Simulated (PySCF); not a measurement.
Isomers of C7H11ClSSi, mass 190.004 u with the commonest isotopes. Method used: PBE0/pcSseg-1 in PySCF (dipole) on a GFN2-xTB geometry, gas phase. One conformer each, none proved a minimum here; rigid rotors.

Question: Order these by radius of gyration √(Σ m r²/M), largest first.
A. `[CH3:1][C:2](=[S:3])[C@:4]1([CH3:5])[CH:6]=[C:7]([Cl:8])[CH2:9][SiH2:10]1` with C1–C2–C4–C5 155°
B. `[CH3:1][C@@:2]([SiH3:3])([Cl:4])[CH2:5][c:6]1[cH:7][cH:8][cH:9][s:10]1` with C1–C2–C5–C6 67°, C2–C5–C6–C7 -90°
C. `[CH:1]#[C:2][Si@H:3]([Cl:4])[S:5]/[CH:6]=[CH:7]/[CH2:8][CH2:9][CH3:10]` with C2–Si3–S5–C6 171°, Si3–S5–C6–C7 17°, C6–C7–C8–C9 116°, C7–C8–C9–C10 177°

Answer: C (2.915 Å), A (2.524 Å), B (2.486 Å).

Question: Order these by rotational constant B, smallest first.
A. `[CH3:1][C:2](=[S:3])[C@:4]1([CH3:5])[CH:6]=[C:7]([Cl:8])[CH2:9][SiH2:10]1` with C1–C2–C4–C5 155°
B. `[CH:1]#[C:2][Si@H:3]([Cl:4])[S:5]/[CH:6]=[CH:7]/[CH2:8][CH2:9][CH3:10]` with C2–Si3–S5–C6 171°, Si3–S5–C6–C7 17°, C6–C7–C8–C9 116°, C7–C8–C9–C10 177°
C. `[CH3:1][C@@:2]([SiH3:3])([Cl:4])[CH2:5][c:6]1[cH:7][cH:8][cH:9][s:10]1` with C1–C2–C5–C6 67°, C2–C5–C6–C7 -90°

Answer: B (375.8 MHz), A (501.9 MHz), C (519.8 MHz).

Question: Order these by out-of-plane moment Σ m c² = (Ia + Ib − Ic)/2, smallest first.
A. `[CH3:1][C@@:2]([SiH3:3])([Cl:4])[CH2:5][c:6]1[cH:7][cH:8][cH:9][s:10]1` with C1–C2–C5–C6 67°, C2–C5–C6–C7 -90°
B. `[CH:1]#[C:2][Si@H:3]([Cl:4])[S:5]/[CH:6]=[CH:7]/[CH2:8][CH2:9][CH3:10]` with C2–Si3–S5–C6 171°, Si3–S5–C6–C7 17°, C6–C7–C8–C9 116°, C7–C8–C9–C10 177°
C. `[CH3:1][C:2](=[S:3])[C@:4]1([CH3:5])[CH:6]=[C:7]([Cl:8])[CH2:9][SiH2:10]1` with C1–C2–C4–C5 155°

Answer: B (33.53 u·Å²), A (98.74 u·Å²), C (119.78 u·Å²).

```
                       SMILES  point group  Ia (u·Å²)  Ib (u·Å²)  Ic (u·Å²)      κ  μa (D)  μb (D)  μc (D)
   C[C@@]([SiH3])(Cl)Cc1cccs1           C1     300.45     972.33    1075.31  -0.92    2.01    0.60    1.12
       C#C[Si@H](Cl)S/C=C/CCC           C1     302.94    1344.72    1580.60  -0.92    0.26    0.17    0.73
CC(=S)[C@]1(C)C=C(Cl)C[SiH2]1           C1     323.34    1006.91    1090.69  -0.93    1.71    1.17    0.65
```

Run times: 3 timed runs behind this (PBE0/pcSseg-1 NMR shielding; inputs of 21 atoms) needed 68 s to 2 min of wall time each, on one thread of various Arm Neoverse processors. The hosts were shared, so the times are rough.
